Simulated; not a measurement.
Values are calculated unless marked as measured or tabulated.
Problem. Neutral nobelium, [Rn] 5f14 7s2. Code: a radial shooting solver on a logarithmic mesh with Libxc functionals. Model: non-relativistic Kohn-Sham, PBE, spin-polarised, spherical densities, point nucleus. Every spin shell is full or empty, so the densities are truly spherical. Functionals are evaluated on that one density, not self-consistently. Rank these orbital-free kinetic functionals by their error against the exact value of the orbitals, and give that value: Thomas-Fermi, von Weizsacker, TF + vW, TF + vW/9, TF + vW/5, LC94, APBEK, Perdew 92, Pearson, LKT, PG1, DePristo-Kress, Ernzerhof.

Solution. Exact: 32788.6 hartree. From best to worst, with 100 (|E| - |E exact|)/|E exact| (equal figures are ties): LC94 +0.04, APBEK +0.06, DePristo-Kress -0.19, Ernzerhof -0.45, Perdew 92 -0.63, TF + vW/9 -0.63, Pearson -0.76, TF + vW/5 +2.27, Thomas-Fermi -4.26, PG1 +11.30, LKT +14.53, TF + vW +28.35, von Weizsacker -67.39.

The calculation behind this took 0.51 s of wall time on one thread (processor not recorded).
